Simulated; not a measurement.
Saddle point of C$_{3}$H$_{15}$NOSi, closed shell (C₃H₁₀Si (C[SiH](C)C) + H₂O + NH₃ → C₃H₁₁NSi (C[Si](C)(C)N) + H₂O + H₂; bonds formed: Si1–N7, H2–H8, H6–O9; bonds broken: Si1–H2, H6–N7, H8–O9), PBE0-D4/def2-TZVP structure:

Si1  (-0.357, -0.221, -0.079)
H2  (0.957, -0.399, 1.390)
C3  (-1.414, -0.013, -1.654)
C4  (-1.045, 1.105, 1.053)
C5  (-0.564, -2.043, 0.311)
H6  (1.892, 0.841, -0.167)
N7  (1.255, 0.258, -0.917)
H8  (1.693, 0.283, 1.382)
O9  (2.548, 1.105, 1.021)
H10  (-1.107, -0.690, -2.459)
H11  (-2.462, -0.237, -1.431)
H12  (-1.387, 1.009, -2.049)
H13  (-2.026, 1.454, 0.720)
H14  (-0.369, 1.965, 1.074)
H15  (-1.117, 0.733, 2.076)
H16  (0.303, -2.608, -0.045)
H17  (-1.455, -2.458, -0.168)
H18  (-0.620, -2.200, 1.389)
H19  (1.100, 0.752, -1.790)
H20  (1.798, -0.574, -1.128)
H21  (2.378, 1.936, 1.472)
(Å)

Energies are electronic, without zero-point energy. Barriers and step energies count from the start structure reached by relaxing down the imaginary mode; all methods use the PBE0-D4 structures, on which another method's saddle can fall below an end. Computed with an electronic-structure code (basis: def2-TZVPP, with def2-QZVPP for the basis limit); correlated methods freeze the cores. B3LYP uses VWN-RPA correlation. Extrapolation: Hartree–Fock as exp(−7.88 √X), correlation as X^−2.97.

```json
{"method": "SPW92", "barrier (kcal/mol)": "?", "step energy (kcal/mol)": "-8.77"}
{"method": "PBE-D4", "barrier (kcal/mol)": "30.40", "step energy (kcal/mol)": "-7.92"}
{"method": "BLYP-D4", "barrier (kcal/mol)": "34.27", "step energy (kcal/mol)": "-9.13"}
{"method": "r2SCAN-D4", "barrier (kcal/mol)": "33.12", "step energy (kcal/mol)": "-9.25"}
{"method": "B97M-V", "barrier (kcal/mol)": "38.91", "step energy (kcal/mol)": "-7.00"}
{"method": "PBE0-D4", "barrier (kcal/mol)": "35.35", "step energy (kcal/mol)": "-7.81"}
{"method": "B3LYP-D4", "barrier (kcal/mol)": "38.40", "step energy (kcal/mol)": "-8.66"}
{"method": "r2SCAN0-D4", "barrier (kcal/mol)": "36.95", "step energy (kcal/mol)": "-8.84"}
{"method": "BHLYP-D4", "barrier (kcal/mol)": "44.67", "step energy (kcal/mol)": "-8.29"}
{"method": "CAM-B3LYP-D4", "barrier (kcal/mol)": "39.50", "step energy (kcal/mol)": "-8.51"}
{"method": "wB97X-V", "barrier (kcal/mol)": "40.82", "step energy (kcal/mol)": "-8.26"}
{"method": "wB97M-V", "barrier (kcal/mol)": "?", "step energy (kcal/mol)": "-8.75"}
{"method": "B2PLYP", "barrier (kcal/mol)": "41.99", "step energy (kcal/mol)": "-7.88"}
{"method": "PBE-QIDH", "barrier (kcal/mol)": "?", "step energy (kcal/mol)": "-8.31"}
{"method": "RPA on PBE", "barrier (kcal/mol)": "42.32", "step energy (kcal/mol)": "-7.68"}
{"method": "HF", "barrier (kcal/mol)": "64.21", "step energy (kcal/mol)": "-5.27"}
{"method": "MP2", "barrier (kcal/mol)": "39.22", "step energy (kcal/mol)": "-9.95"}
{"method": "CCSD", "barrier (kcal/mol)": "45.75", "step energy (kcal/mol)": "-7.55"}
{"method": "CCSD(T)", "barrier (kcal/mol)": "42.03", "step energy (kcal/mol)": "-8.23"}
```

(1) Fill in the withheld barriers. (Judge from chemistry; the value comes from the calculation.)

No T1 diagnostic of these runs exceeds 0.011.

Answers

(1) The calculation gives: PBE-QIDH 39.23; wB97M-V 39.83; SPW92 17.58 kcal/mol. Each is the energy of the saddle less that of the start structure, by the same method.

For comparison, the barrier by CCSD(T) at an estimated basis limit (MP2 extrapolated from triple and quadruple zeta, plus CCSD(T) − MP2 in triple zeta) is 41.29 kcal/mol.

For scale, one of the runs: CCSD(T)/def2-TZVPP, 407 basis functions, launched by `dft run in.yaml --threads 4 --pin off --events-out ev --progress --plain --max-ram 66560MiB --backend cuda --devices 0, --max-vram 37GiB`. Hardware: 4 CPU threads of an AMD EPYC 7R13 and a share of one NVIDIA H100, shared host. Wall time 33 s; peak host memory 0.88 GiB.
